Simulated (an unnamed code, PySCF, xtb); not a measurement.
Reaction R1 → P1, each structure at its B3LYP-D3(BJ)/def2-TZVP stationary point, reached from a drawn start; harmonic modes at that level show minima.
R1, BClH6OSn (SMILES B[O][SnH3].Cl) (charge 0, multiplicity 1):
```xyz
10

O      0.47989     0.08567    -0.04616
Sn    -1.50174    -0.12320     0.31968
H     -1.67541    -1.78127     0.65020
H     -2.23246     0.38434    -1.12849
H     -1.80119     0.89479     1.65267
B      1.36350     0.85780     0.61171
H      1.01117     1.53461     1.53992
H      2.50218     0.84797     0.24436
H      0.91826    -0.93359    -1.41522
Cl     0.93600    -1.76723    -2.42876
```
P1, BClH6OSn (SMILES BO.[Cl][SnH3]) (charge 0, multiplicity 1):
```json
[
 {"atom": "Sn", "x (Å)": "-1.1499", "y (Å)": "-1.5146", "z (Å)": "1.0865"},
 {"atom": "H", "x (Å)": "-1.6652", "y (Å)": "-2.8604", "z (Å)": "2.0008"},
 {"atom": "H", "x (Å)": "-1.6736", "y (Å)": "-1.5795", "z (Å)": "-0.5282"},
 {"atom": "H", "x (Å)": "-1.4337", "y (Å)": "-0.0377", "z (Å)": "1.8764"},
 {"atom": "Cl", "x (Å)": "1.2185", "y (Å)": "-1.7683", "z (Å)": "1.0129"},
 {"atom": "B", "x (Å)": "0.9182", "y (Å)": "1.9124", "z (Å)": "-1.3188"},
 {"atom": "H", "x (Å)": "0.1088", "y (Å)": "2.6846", "z (Å)": "-1.7330"},
 {"atom": "H", "x (Å)": "2.0907", "y (Å)": "2.0413", "z (Å)": "-1.5203"},
 {"atom": "O", "x (Å)": "0.4552", "y (Å)": "0.8678", "z (Å)": "-0.6010"},
 {"atom": "H", "x (Å)": "1.1310", "y (Å)": "0.2545", "z (Å)": "-0.2753"}
]
```

```
level                                                     reaction energy (eV)
--------------------------------------------------------  --------------------
GFN2-xTB                                                                -0.961
HF/def2-SVPD                                                            -0.846
HF/def2-TZVPPD                                                          -0.814
HF/def2-QZVPPD                                                          -0.813
BLYP/def2-TZVPPD                                                        -0.608
BLYP-D4/def2-TZVPPD                                                     -0.570
revPBE/def2-TZVPPD                                                      -0.660
revPBE-D3(BJ)/def2-TZVPPD                                               -0.630
revPBE-D4/def2-TZVPPD                                                   -0.611
B3LYP-D3(BJ)/def2-TZVPPD                                                -0.632
BHLYP/def2-TZVPPD                                                       -0.712
CAM-B3LYP/def2-TZVPPD                                                   -0.629
wB97X-V/def2-TZVPPD                                                     -0.652
wB97M-V/def2-TZVPPD                                                     -0.675
B2PLYP-D3(BJ)/def2-TZVPPD                                               -0.607
MP2/def2-SVPD                                                           -0.560
MP2/CBS(def2-TZVPPD, def2-QZVPPD)                                       -0.605
SCS-MP2/def2-SVPD                                                       -0.576
CCSD(T)/def2-TZVPPD                                                     -0.588
MP2/CBS(def2-TZVPPD, def2-QZVPPD) + ΔCCSD(T)/def2-TZVPPD                -0.632
```

P less R. No zero-point or thermal terms; no spin–orbit coupling. One arrangement of each flexible species, with no search for the lowest. No counterpoise correction.

Correlated levels freeze the cores. In cc and def2 sets filled d and f shells under p-block atoms count as core. CBS: X⁻³ extrapolation of the correlation energy, Hartree–Fock from the larger set.

The values were computed with the unnamed code (Gaussian orbitals); PySCF for the D3/D4 terms; xtb for the GFN methods. Each number belongs to the level named beside it. Elements past Kr take the def2 small-core potentials, without spin–orbit coupling.

The unnamed code is a quantum-chemistry and plane-wave program.
